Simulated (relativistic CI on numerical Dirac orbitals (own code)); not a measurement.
# Inner-shell lines of Cn LXXXIII

These numbers are calculated, not measured: Dirac-Coulomb-Breit CI, separate exchange-only KLI orbitals for each configuration, QED by a radiative potential, valence Slater integrals scaled by 0.85 (own radial code, finite nucleus).

Configurations in the expansion (outside the closed core [Ne] 3s2 3d10): 3p6.4s2, 3p5.4s2.4d, 3p5.4s2.5s, 3p5.4s2.5d, 3p5.4s.4p.5d, 3p6.4s.4p, 3p5.4s.4p.5s. Levels of other configurations are missing.

The table holds the strongest lines. The upper levels have an inner-shell vacancy. Auger decay, open to those above the ionisation limit, is not computed, and radiative decays to configurations outside the model are missing too. Absolute energies can be off by a few tenths of a per cent, and at this charge the scaling can make term splittings too narrow, so close lines can change order. LS names give the leading component, which can be well under half, for lower levels too. Brackets number the levels in order of energy.

```tsv
λ (Å)	Upper	Lower	A (s⁻¹)	gA (s⁻¹)
1.85041	3p5.4s2.4d 1P°_1 [11]	3p6.4s2 1S_0 [1]	8.65e+14	2.59e+15
1.49067	3p5.4s.4p.5s 3D_3 [68]	3p6.4s.4p 3P°_2 [4]	7.60e+13	5.32e+14
1.36219	3p5.4s.4p.5d 3D_1 [54]	3p6.4s.4p 3P°_1 [3]	3.60e+14	1.08e+15
1.36218	3p5.4s.4p.5d 3P_2 [55]	3p6.4s.4p 3P°_1 [3]	2.02e+14	1.01e+15
1.36209	3p5.4s.4p.5d 3D_1 [49]	3p6.4s.4p 3P°_0 [2]	4.46e+14	1.34e+15
1.36168	3p5.4s.4p.5d 3D_2 [61]	3p6.4s.4p 3P°_1 [3]	2.46e+14	1.23e+15
1.36156	3p5.4s2.5d 1P°_1 [29]	3p6.4s2 1S_0 [1]	4.67e+14	1.40e+15
1.36117	3p5.4s.4p.5d 3D_3 [107]	3p6.4s.4p 3P°_2 [4]	8.79e+13	6.15e+14
1.36094	3p5.4s.4p.5d 3P_2 [108]	3p6.4s.4p 3P°_2 [4]	2.65e+14	1.32e+15
1.36061	3p5.4s.4p.5d 3S_1 [110]	3p6.4s.4p 3P°_2 [4]	4.36e+14	1.31e+15
1.36055	3p5.4s.4p.5d 1D_2 [124]	3p6.4s.4p 1P°_1 [5]	2.49e+14	1.24e+15
1.3605	3p5.4s.4p.5d 3D_3 [111]	3p6.4s.4p 3P°_2 [4]	1.92e+14	1.34e+15
1.36047	3p5.4s.4p.5d 1P_1 [126]	3p6.4s.4p 1P°_1 [5]	4.54e+14	1.36e+15
1.3604	3p5.4s.4p.5d 3P_2 [112]	3p6.4s.4p 3P°_2 [4]	1.56e+14	7.81e+14
1.35963	3p5.4s.4p.5d 3D_3 [116]	3p6.4s.4p 3P°_2 [4]	1.14e+14	8.00e+14
1.33926	3p5.4s2.4d 3D°_1 [47]	3p6.4s2 1S_0 [1]	2.51e+14	7.54e+14
1.05485	3p5.4s2.5d 3D°_1 [143]	3p6.4s2 1S_0 [1]	1.81e+14	5.43e+14
1.05411	3p5.4s.4p.5d 3D_2 [174]	3p6.4s.4p 3P°_2 [4]	1.28e+14	6.38e+14
1.05406	3p5.4s.4p.5d 3D_3 [175]	3p6.4s.4p 3P°_2 [4]	1.78e+14	1.25e+15
1.05405	3p5.4s.4p.5d 3F_2 [181]	3p6.4s.4p 1P°_1 [5]	1.75e+14	8.75e+14
```

The run behind this took 0.46 s of wall time on one thread (processor not recorded).
